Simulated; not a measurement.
Er, 68 electrons, occupied as [Kr] 4d10 4f12 5p6 6s2 6p2 (not the ground configuration). Calculated with a radial shooting solver on a logarithmic mesh with Libxc functionals: non-relativistic Kohn-Sham, SCAN, spin-polarised, spherical densities, point nucleus; open shells are filled with parallel spins first (spin-orbit coupling, left out, can overturn this in heavy ions); meta-GGA in the generalised Kohn-Sham scheme; relativity is left out, which matters for an element this heavy.

Local quantities along the radius. ELF = 1/(1 + alpha^2) is the electron localisation function; alpha = (tau - tau_W)/tau_unif compares the Pauli kinetic energy density with that of the uniform gas (summed over spins).

| r (bohr) | ELF | alpha |
|---|---|---|
| 0.001382 | 0.999 | 0.02403 |
| 0.001622 | 0.999 | 0.02510 |
| 0.001888 | 0.999 | 0.02635 |
| 0.002216 | 0.999 | 0.02799 |
| 0.002579 | 0.999 | 0.02992 |
| 0.003027 | 0.999 | 0.03248 |
| 0.003524 | 0.999 | 0.03559 |
| 0.004135 | 0.998 | 0.03983 |
| 0.004814 | 0.998 | 0.04514 |
| 0.005649 | 0.997 | 0.05267 |
| 0.006577 | 0.996 | 0.06249 |
| 0.007718 | 0.994 | 0.07709 |
| 0.008985 | 0.991 | 0.09723 |
| 0.01054 | 0.984 | 0.1290 |
| 0.01227 | 0.970 | 0.1756 |
| 0.0144 | 0.940 | 0.2535 |
| 0.01677 | 0.878 | 0.3726 |
| 0.01968 | 0.754 | 0.5717 |
| 0.02291 | 0.581 | 0.8500 |
| 0.02688 | 0.412 | 1.195 |
| 0.0313 | 0.332 | 1.419 |
| 0.03673 | 0.346 | 1.373 |
| 0.04276 | 0.446 | 1.115 |
| 0.05018 | 0.593 | 0.8280 |
| 0.05841 | 0.696 | 0.6610 |
| 0.06855 | 0.725 | 0.6161 |
| 0.0798 | 0.668 | 0.7054 |
| 0.09365 | 0.519 | 0.9632 |
| 0.109 | 0.386 | 1.260 |
| 0.1279 | 0.373 | 1.295 |
| 0.1489 | 0.494 | 1.012 |
| 0.1748 | 0.659 | 0.7201 |
| 0.2035 | 0.723 | 0.6187 |
| 0.2388 | 0.647 | 0.7379 |
| 0.278 | 0.408 | 1.204 |
| 0.3262 | 0.247 | 1.747 |
| 0.3798 | 0.353 | 1.354 |
| 0.4457 | 0.605 | 0.8074 |
| 0.5188 | 0.719 | 0.6252 |
| 0.6088 | 0.699 | 0.6555 |
| 0.7088 | 0.570 | 0.8685 |
| 0.8318 | 0.379 | 1.279 |
| 0.9683 | 0.281 | 1.600 |
| 1.136 | 0.314 | 1.478 |
| 1.323 | 0.404 | 1.216 |
| 1.552 | 0.424 | 1.165 |
| 1.807 | 0.303 | 1.515 |
| 2.121 | 0.117 | 2.753 |
| 2.469 | 0.087 | 3.231 |
| 2.897 | 0.323 | 1.448 |
| 3.373 | 0.728 | 0.6105 |
| 3.958 | 0.853 | 0.4145 |
| 4.608 | 0.843 | 0.4318 |
| 5.407 | 0.751 | 0.5756 |
| 6.295 | 0.532 | 0.9381 |
| 7.387 | 0.265 | 1.665 |
| 8.6 | 0.072 | 3.587 |
| 10.09 | 0.012 | 9.188 |
| 11.75 | 0.001 | 26.45 |
| 13.79 | 0.000 | 99.02 |

On this mesh the ELF has minima near r = 0.031, 0.13, 0.33, 0.97, 2.5 bohr, which separate the shells, and maxima near 0.069 (0.72), 0.20 (0.72), 0.52 (0.72), 1.6 (0.42), 4.0 (0.85).

Run time: the calculation behind this took 1.3 s of wall time on one thread (processor not recorded).
